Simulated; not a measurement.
Reactions of ClH5SSi2 (`[SiH3]S[SiH2]Cl`).

Computed with an electronic-structure code on PBE0-D4/def2-TZVP structures; ΔE is electronic, products minus reactants. CBS: MP2 limit from def2 TZ/QZ plus the TZ coupled-cluster correction, frozen cores. This one scheme is used for every species. DFT in def2-TZVPP. No spin–orbit coupling; open shells (•) take unrestricted orbitals. def2 core potentials past Kr. For Ga, Ge, Sn outer-core shells are correlated without core-valence functions, which leaves a few kJ/mol of doubt a bond. Scalar relativity is left out up to krypton. Each species was taken in one conformer, which may not be the lowest.

```json
{"reaction": "`[SiH3]S[SiH2]Cl` + `F[C](F)F`• → `[SiH2]S[SiH2]Cl`• + `FC(F)F`", "B2PLYP (kJ/mol)": "-74", "HF/CBS(def2) (kJ/mol)": "-55", "ωB97X-V (kJ/mol)": "-68"}
{"reaction": "`[SiH3]S[SiH2]Cl` + `[CH3][GeH]([F])[SiH2]F` → `[CH3][GeH]([F])[SiH3]` + `F[SiH2]S[SiH2]Cl`", "B2PLYP (kJ/mol)": "-20", "HF/CBS(def2) (kJ/mol)": "-18", "ωB97X-V (kJ/mol)": "-20"}
{"reaction": "`[SiH3]S[SiH2]Cl` + `[OH][Sn][F]` → `O[SiH2]S[SiH3]` + `[F][Sn][Cl]`", "B2PLYP (kJ/mol)": "-70", "HF/CBS(def2) (kJ/mol)": "-88", "ωB97X-V (kJ/mol)": "-68"}
{"reaction": "`[SiH3]S[SiH2]Cl` + `CC#CS` → `CC#C[SiH2]Cl` + `[SiH3]SS`", "B2PLYP (kJ/mol)": "23", "HF/CBS(def2) (kJ/mol)": "16", "ωB97X-V (kJ/mol)": "28"}
{"reaction": "`[SiH3]S[SiH2]Cl` + `F[CH2][GaH][SH]` → `F[CH2][GaH][SiH2]Cl` + `[SiH3]SS`", "B2PLYP (kJ/mol)": "203", "HF/CBS(def2) (kJ/mol)": "208", "ωB97X-V (kJ/mol)": "203"}
{"reaction": "`[SiH3]S[SiH2]Cl` + `[CH3][AlH][S][SiH3]` → `[SiH3]S[SiH2]S[SiH3]` + `[CH3][AlH][Cl]`", "B2PLYP (kJ/mol)": "-16", "HF/CBS(def2) (kJ/mol)": "-12", "ωB97X-V (kJ/mol)": "-19"}
```

(1) Give the CCSD(T)/CBS values in the same order. (Estimate.)

Largest T1 diagnostic: 0.018, for `[OH][Sn][F]`.

Results:

(1) Computed: -78, -20, -65, 24, 207, -19 kJ/mol.

Wall times of runs on species here (3 to 13 atoms): PBE0-D4/def2-TZVPP single point (18 runs), 0.65 to 7 s each on 2 to 4 threads, plus one NVIDIA H100 GPU for one of the runs; PBE0-D4/def2-TZVP vibrational analysis (10 runs), 11 s to 4.7 min each on 2 to 4 threads. They ran on various AMD EPYC, Arm Neoverse and Intel Xeon processors (where recorded). Some hosts and some GPUs were shared, so the times are rough. The program was a development build.
